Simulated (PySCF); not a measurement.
Isomers of C4H12OSi2 and their computed core-level spectra.

Method: delta-SCF UKS SCAN, pcX-2 on the ionised atom, pcseg-1 elsewhere, spin-free X2C (PySCF 2.14.0). Geometries: PBE0-D3(BJ)/def2-SVP; isolated species, one conformer each.

Line lists (1s up to Mg, 2p3/2 beyond; areas count atoms within a level, one atom standing for each set equivalent by bonding):
1. C 1s: 289.83 (area 2), 290.48 (area 2) eV; O 1s: 537.54 eV; Si 2p3/2: 106.70 (area 1), 107.40 (area 1) eV
2. C 1s: 290.07 (area 1), 290.09 (area 1), 290.17 (area 1), 290.75 (area 1) eV; O 1s: 537.26 eV; Si 2p3/2: 106.65 (area 1), 106.97 (area 1) eV
3. C 1s: 289.36 (area 2), 290.64 (area 1), 292.17 (area 1) eV; O 1s: 537.61 eV; Si 2p3/2: 106.36 (area 1), 106.74 (area 1) eV

Structures:
A. `CC[Si@@H]1CC[SiH2]O1`
B. `[SiH3]O[SiH]1CCCC1`
C. `CCO[SiH]1C[SiH2]C1`

Problem. Which list belongs to which compound?

Solution. 
- 1 = B: no other candidate has these counts of sites. C 1s: 289.83 sp3 carbon bound to silicon (×2), 290.48 ring CH2 carbon (×2); O 1s: 537.54 siloxane oxygen; Si 2p3/2: 106.70 oxygen-bound silicon, 107.40 oxygen-bound silicon.
- 2 = A: no other candidate has these counts of sites. C 1s: 290.07 sp3 carbon bound to silicon, 290.09 sp3 carbon bound to silicon, 290.17 sp3 carbon bound to silicon, 290.75 methyl carbon; O 1s: 537.26 siloxane oxygen; Si 2p3/2: 106.65 oxygen-bound silicon, 106.97 oxygen-bound silicon.
- 3 = C: no other candidate has these counts of sites. C 1s: 289.36 sp3 carbon bound to silicon (×2), 290.64 methyl carbon, 292.17 sp3 carbon bound to oxygen; O 1s: 537.61 silyl ether oxygen; Si 2p3/2: 106.36 SiH2 silicon, 106.74 oxygen-bound silicon.

Spin–orbit coupling isn't in the SCF: each 2p doublet comes from a relaxed spin-free hole plus a matrix of the shell (mean-field spin–orbit coupling and the ground-state 2p splitting), with 2p3/2 averaged over its two sublevels.

Cost: 3 timed runs behind this (inputs of 19 atoms) took 84 s to 2 min of wall time each, on one thread of Arm Neoverse N1 or Arm Neoverse V2 (where recorded). Some hosts were shared with other jobs.
